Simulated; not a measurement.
System: NCO, charge 0, doublet. NCO (SMILES [N]=C=O, doublet).
B3LYP-D3(BJ)/def2-TZVP minimum from the program:
```
C
O 1 1.1754
N 1 1.2216 2 180.00
```
Charge 0, spin multiplicity 2.

Total energies in hartree. Radicals and triplets start from unrestricted determinants; spin-orbit coupling is neglected. Correlated methods leave the cores frozen. No relativity. The UHF reference of CNO ([N]=C=O, doublet) is spin-contaminated (<S^2> up to 0.10 over the pure value in the sets run).

```csv
species,HF/cc-pVTZ,CCSD(T)/cc-pVTZ,HF/cc-pVQZ,CCSD(T)/cc-pVQZ,CCSDT(Q)/cc-pVTZ
"1: NCO (SMILES [N]=C=O, doublet)",-167.19057,-167.75065,-167.20264,-167.79891,-167.75362
2: N (quartet),-54.40069,-54.51471,-54.40372,-54.52482,-54.51507
3: C (triplet),-37.69157,-37.78076,-37.69331,-37.78654,-37.78126
4: O (triplet),-74.81176,-74.97396,-74.81729,-74.99357,-74.97430
```

Q: Work out the enthalpy of formation at 298 K (by atomisation, with harmonic B3LYP-D3(BJ) thermal terms and the atoms' measured values of the G2/97 table; no spin-orbit terms) in kcal/mol: take Hartree-Fock from cc-pVQZ, extrapolate the CCSD(T) correlation energy as X^-3 (X = 3, 4), and add CCSDT(Q) - CCSD(T) in cc-pVTZ. The further terms named in the bracket sum to +0.55421 hartree. 1 hartree = 627.51 kcal/mol.

A: 
Species 1: correlation (64·(-0.59627) - 27·(-0.56008))/37 = -0.62268; step -0.00297; E1 = -167.20264 + (-0.62268) + (-0.00297) = -167.82829
Species 2: correlation (64·(-0.12110) - 27·(-0.11402))/37 = -0.12627; step -0.00036; E2 = -54.40372 + (-0.12627) + (-0.00036) = -54.53035
Species 3: correlation (64·(-0.09323) - 27·(-0.08919))/37 = -0.09618; step -0.00050; E3 = -37.69331 + (-0.09618) + (-0.00050) = -37.78999
Species 4: correlation (64·(-0.17628) - 27·(-0.16220))/37 = -0.18655; step -0.00034; E4 = -74.81729 + (-0.18655) + (-0.00034) = -75.00418
+1·E1 -1·E2 -1·E3 -1·E4 +0.55421 = 0.05044 hartree = 31.7 kcal/mol. Measured: 30.4 kcal/mol, 127.4 kJ/mol (Active Thermochemical Tables 1.112 (ions: stationary electron), as tabulated in the package chemicals); atomic spin-orbit terms, which the calculations lack, would raise the computed values. The composite differs from it by +1.2 kcal/mol; core, relativistic and spin-orbit terms are not in it.
